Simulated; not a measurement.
Reaction (ligand exchange at a B–C bond): `BC(=N)CS` + dimethylamine → `BN(C)C` + `N=CCS`

Gas-phase electronic energies from the program, PBE0-D4/def2-TZVP geometries. CBS: MP2 limit from def2 TZ/QZ plus the TZ coupled-cluster correction, frozen cores. Each species was taken in one conformer, which may not be the lowest. Close contacts that the SMILES don't draw, and that count in the energies: S···B 2.14 Å in `BC(=N)CS`.

```
         level  ΔE (kcal/mol)
MP2/def2-QZVPP          -35.8
  HF/CBS(def2)          -44.0
```

Q: What does CCSD(T)/CBS give? (Best estimate.)

A: Computed: -36.3 kcal/mol. The listed levels differ from it by 0.5, -7.7 kcal/mol.

Largest T1 diagnostic among the species: 0.013.

From PBE to PBE0 (25 % exact exchange), in def2-TZVPP and without D4, ΔE moves by −1.3 kcal/mol. In def2-TZVPP, CCSD(T) changes the Hartree–Fock value by +7.2 kcal/mol (the triples alone add +1.2 kcal/mol) and MP2 changes it by +7.8 kcal/mol.

CCSD(T)/CBS has its own doubt, a few kJ/mol and more with outer-core shells, so smaller differences from it don't rank the levels.

Wall-clock times of runs on species here (9 to 12 atoms): PBE0-D4/def2-TZVPP single point (4 runs), 1.8 to 6 s each on 2 to 4 threads; PBE0-D4/def2-TZVP vibrational analysis (3 runs), 67 s to 5 min each on 2 threads. The processor was Arm Neoverse V1 (where recorded). Some hosts were shared, so the times are rough. The program was a development build.
